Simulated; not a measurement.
Here is a job for the program on the singlet acetyl anion, CH₃CO⁻, with one C–H bond stretched to 1.25 times its length.
Input:
```yaml
crystal:
  periodic: [false, false, false]
  atoms:
    - {symbol: O, position_ang: [1.20222232, 0.35798886, 0.02041500]}
    - {symbol: C, position_ang: [-0.02392463, 0.67055660, -0.01272229]}
    - {symbol: C, position_ang: [-0.96955705, -0.66523219, -0.00962122]}
    - {symbol: H, position_ang: [-0.42231874, -1.62047315, 0.01999328]}
    - {symbol: H, position_ang: [-1.80396052, -0.61072526, 1.07661200]}
    - {symbol: H, position_ang: [-1.59748991, -0.65375760, -0.90861757]}
basis:
  gaussian:
    orbitals: 6-31G*
hamiltonian:
  xc: hf
total_charge: -1
scf: {lower_state_search: standard}
magnetization: {spin_polarized: true}
```

### Question
What does this run give for the number of basis functions, total energy?

### Answer

- number of basis functions = 51 (with six Cartesian functions per d shell)
- total energy = -152.205669 Ha

A gas-phase anion may not be bound at this level; its values then depend on the basis.
